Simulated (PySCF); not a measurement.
Intended: CuI, singlet, at a GFN2-xTB geometry (such geometries of metal compounds can be far from the true shape) (core potentials on I), PySCF with HF/def2-SVP.

The PySCF input:
```python
from pyscf import gto, scf

mol = gto.M(
    atom='''
Cu   -0.00000000   -0.00000000   -1.55408011
I     0.00000000    0.00000000    0.85034572
''',
    basis='def2-svp',
    ecp={'I': 'def2-svp'},
    verbose=4,
)

mf = scf.RHF(mol)
mf.max_cycles = 200
mf.conv_tol = 1e-2
mf.kernel()
```

It wrote (shortened):

```
PySCF version 2.14.0

[INPUT] verbose = 4
[INPUT] num. atoms = 2
[INPUT] num. electrons = 54
[INPUT] charge = 0
[INPUT] spin (= nelec alpha-beta = 2S) = 0
[INPUT] symmetry False subgroup None
[INPUT] Mole.unit = angstrom
[INPUT] Symbol           X                Y                Z      unit          X                Y                Z       unit  Magmom
[INPUT]  1 Cu     0.000000000000   0.000000000000  -1.554080110000 AA    0.000000000000   0.000000000000  -2.936785783534 Bohr   0.0
[INPUT]  2 I      0.000000000000   0.000000000000   0.850345720000 AA    0.000000000000   0.000000000000   1.606920521996 Bohr   0.0

nuclear repulsion = 159.561369342385
number of shells = 21
number of NR pGTOs = 134
number of NR cGTOs = 57
basis = def2-svp
ecp = {'I': 'def2-svp'}

******** <class 'pyscf.scf.hf.RHF'> ********
method = RHF
initial guess = minao
damping factor = 0
level_shift factor = 0
DIIS = <class 'pyscf.scf.diis.CDIIS'>
diis_start_cycle = 1
diis_space = 8
diis_damp = 0
SCF conv_tol = 0.01
SCF conv_tol_grad = None
SCF max_cycles = 50
direct_scf = True
direct_scf_tol = 1e-13
<class 'pyscf.scf.hf.RHF'> does not have attributes  max_cycles
Set gradient conv threshold to 0.1
Initial guess from minao.
init E= -1903.0666415822
  HOMO = -0.801055223315347  LUMO = -0.421359707144674  gap/eV = 10.33204
cycle= 1 E= -1934.38575100813  delta_E= -31.3  |g|= 2.24  |ddm|= 7.41
  HOMO = -0.0444751695423101  LUMO = -0.013928017027232  gap/eV = 0.83123
cycle= 2 E= -1935.09580434647  delta_E= -0.71  |g|= 1.18  |ddm|= 4.88
  HOMO = -0.325626278750075  LUMO = 0.00113571387777256  gap/eV = 8.89165
cycle= 3 E= -1935.40119269919  delta_E= -0.305  |g|= 0.272  |ddm|= 1.58
  HOMO = -0.334767005964983  LUMO = -0.00539520251097514  gap/eV = 8.96266
cycle= 4 E= -1935.41394055603  delta_E= -0.0127  |g|= 0.114  |ddm|= 0.269
  HOMO = -0.322911302908507  LUMO = -0.00164090391654526  gap/eV = 8.74221
cycle= 5 E= -1935.41666340095  delta_E= -0.00272  |g|= 0.0217  |ddm|= 0.111
  HOMO = -0.323259200424822  LUMO = -0.000598534194452327  gap/eV = 8.78004
Extra cycle  E= -1935.41702373894  delta_E= -0.00036  |g|= 0.0124  |ddm|= 0.0518
converged SCF energy = -1935.41702373894
```

Task: Find the mistake and give the fix.

Result: mf.max_cycles is no attribute (max_cycle is), and conv_tol is loose. The run ends without an error, but with the wrong result: -1935.41702 Eh against -1935.41714 Eh for the correct input (0.071 kcal/mol). Mend: drop both lines.
```diff
 mf = scf.RHF(mol)
-mf.max_cycles = 200
-mf.conv_tol = 1e-2
 mf.kernel()
```
